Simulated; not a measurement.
Reactions of C8H18 (`CCCC(C)C(C)C`).

Isolated molecules relaxed with PBE0-D4/def2-TZVP; ΔE leaves out vibrations. CCSD(T)/CBS adds triple-zeta CCSD(T) − MP2 to the extrapolated MP2 energy (def2 sets, frozen cores). This one scheme is used for every species. One conformer a species, not always the lowest.

Task: Order these by ΔE at CCSD(T)/CBS, lowest first. (Estimate.)
A. `CCCC(C)C(C)C` + H₂O → `CCCC(C)O` + propane
B. `CCCC(C)C(C)C` + `CC(N)S` → `CSC(C)N` + `CCC(C)C(C)C`
C. `CCCC(C)C(C)C` + H₂S → `CCCS` + `CCC(C)C`
D. `CCCC(C)C(C)C` + `O[SiH](O)O` → `CO[SiH](O)O` + `CCCC(C)CC`

Result: B (-6.9 kJ/mol), C (+8.8 kJ/mol), A (+38.5 kJ/mol), D (+59.1 kJ/mol).

Largest T1 diagnostic: 0.011, for `O[SiH](O)O`.

Wall times of runs on species here: PBE0-D4/def2-TZVP vibrational analysis (6 runs), 0.8 s to 3.2 min each. They ran on 2 to 4 threads of Arm Neoverse V1 (where recorded). Some shared hosts; development build.
